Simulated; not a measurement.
Results of a calculation; reference values are marked as such.
Species: Fr46+. Configuration: [Kr] 4d5. Level of theory: Dirac Kohn-Sham, exchange-only PBE, spin-unpolarised, spherical densities, finite nucleus; open shells fill j = l - 1/2 first; Fermi nuclear charge, rms radius 5.6951 fm (a radial shooting solver on a logarithmic mesh with Libxc functionals).

Unscreened Slater integrals over Kohn-Sham orbitals (eV). Large and small components are both included. Empty in this configuration: 5s1/2.

\begin{tabular}{lr}
integral & value \\ \hline
F0(4d5/2,4d5/2) & 72.067 \\
F2(4d5/2,4d5/2) & 36.608 \\
F4(4d5/2,4d5/2) & 24.953 \\
F0(4d5/2,4d3/2) & 72.816 \\
F2(4d5/2,4d3/2) & 36.898 \\
G2(4d5/2,4d3/2) & 36.623 \\
G4(4d5/2,4d3/2) & 24.974 \\
F0(4d5/2,4p3/2) & 71.355 \\
F2(4d5/2,4p3/2) & 36.328 \\
G1(4d5/2,4p3/2) & 44.564 \\
G3(4d5/2,4p3/2) & 28.714 \\
F0(4d5/2,4p1/2) & 74.090 \\
G3(4d5/2,4p1/2) & 30.024 \\
F0(4d5/2,5s1/2) & 51.364 \\
G2(4d5/2,5s1/2) & 5.9746 \\
F0(4d3/2,4d3/2) & 73.602 \\
F2(4d3/2,4d3/2) & 37.254 \\
F0(4d3/2,4p3/2) & 72.067 \\
F2(4d3/2,4p3/2) & 36.525 \\
G1(4d3/2,4p3/2) & 44.121 \\
G3(4d3/2,4p3/2) & 28.529 \\
F0(4d3/2,4p1/2) & 74.925 \\
G1(4d3/2,4p1/2) & 48.028 \\
F0(4d3/2,5s1/2) & 51.618 \\
G2(4d3/2,5s1/2) & 5.7967 \\
F0(4p3/2,4p3/2) & 70.900 \\
F2(4p3/2,4p3/2) & 36.701 \\
F0(4p3/2,4p1/2) & 73.492 \\
G2(4p3/2,4p1/2) & 36.444 \\
F0(4p3/2,5s1/2) & 51.177 \\
G1(4p3/2,5s1/2) & 5.4519 \\
F0(4p1/2,4p1/2) & 76.570 \\
F0(4p1/2,5s1/2) & 52.094 \\
G1(4p1/2,5s1/2) & 5.3329 \\
F0(5s1/2,5s1/2) & 43.482 \\
\end{tabular}

The calculation behind this took 0.12 s of wall time on one thread (processor not recorded).
